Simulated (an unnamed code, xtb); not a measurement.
# C2H8BN: which of these isomers lies lowest?

4 of its isomers, all singlets with charge 0: A = `CBNC`; B = `BNCC`; C = `BN(C)C`; D = `CB(C)N`.

Shapes, held fixed at every level: PBE0-D4/def2-TZVP. Flexible molecules stand in one conformer, not always the lowest. Programs: unnamed code, xtb 6.7.1.

Electronic energies in kJ/mol, without zero-point or thermal terms.

(1) Which isomer should be the most stable, and roughly by how much?

Answers

(1) D < A < B < C in rising energy, over a span of 139 kJ/mol, by CCSD(T)/CBS estimate. GFN0-xTB puts another isomer lowest. The B − A difference spans +26.7 to +39.1 kJ/mol over the levels. The CBS estimate extrapolates MP2 from def2-TZVPP and def2-QZVPP and adds CCSD(T) − MP2 in the triple-zeta set, cores frozen. GFN0-xTB strays far from the other rows.

```csv
level,kind,B − A,C − A,D − A
GFN0-xTB,semi-empirical,+26.7,-20.0,+13.5
HF/def2-TZVPP,Hartree–Fock,+33.6,+66.0,-68.1
B3LYP-D4/def2-TZVPP,global hybrid,+36.6,+64.1,-71.4
BHLYP-D4/def2-TZVPP,global hybrid,+36.0,+65.2,-72.3
PBE0-D4/def2-TZVPP,global hybrid,+38.2,+67.5,-74.1
r2SCAN0-D4/def2-TZVPP,global hybrid,+39.1,+69.3,-77.3
MP2/def2-TZVPP,perturbation theory,+34.8,+63.1,-76.3
CCSD(T)/def2-TZVPP,coupled cluster or CI,+34.4,+62.2,-72.9
CCSD(T)/CBS estimate,coupled cluster or CI,+35.1,+64.2,-74.6
```

The unnamed code was a development build.
